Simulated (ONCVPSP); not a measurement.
**Pseudopotential generation for Ga: ONCV, PBEsol, scalar-relativistic.**

ONCVPSP 4.0.1 input, shortened (lines: element, Z, core and valence counts, functional; n l f; lmax; l rc ep ncon nbas qcut; lloc lpopt rc5 dvloc0; l nproj debl; icmod fcfact rcfact), PBEsol, scalar-relativistic:

```
  Ga 31.00    5    2  -116133      upf
    1    0    2.00
    2    0    2.00
    2    1    6.00
    3    0    2.00
    3    1    6.00
    3    2   10.00
    4    0    2.00
    2
    0    1.95    0.00    3    7    3.50
    1    1.65    0.33    3    6    4.90
    2    1.35    0.00    4    9   14.10
    4    5    1.15    0.00
    0    3    3.90
    1    2    3.40
    2    2    3.80
    1    0.50    0.00
```

In the p channel the program set the typed energies aside and used 0.050, 3.450 Ha.

(1) Estimate the cutoffs (Ha) at which the residual kinetic energy of the hardest occupied pseudo-wave falls to 1 and 0.1 mHa per electron.

(2) What does a ghost test show?

(3) Which valence shell sets the plane-wave cutoff?

(4) Tests: 3d10 4s2 4p1; 3d10 4s1; 3d10 4s0; 3d10 4s1 4p2. Which has the largest error in its energy relative to the reference configuration, and how large is it?

Answers

(1) 69 Ha and 78 Ha.

(2) No bound ghost flagged; GHOST(+) flagged for s at 201.1 eV.

(3) 3d: 69 Ha for 1 mHa per electron, against 6 Ha for 4s.

(4) 3d10 4s0, with -76 meV (all-electron minus pseudo) on +52.26 eV.

The ONCVPSP run behind this took 4.5 s on one thread (processor not recorded).
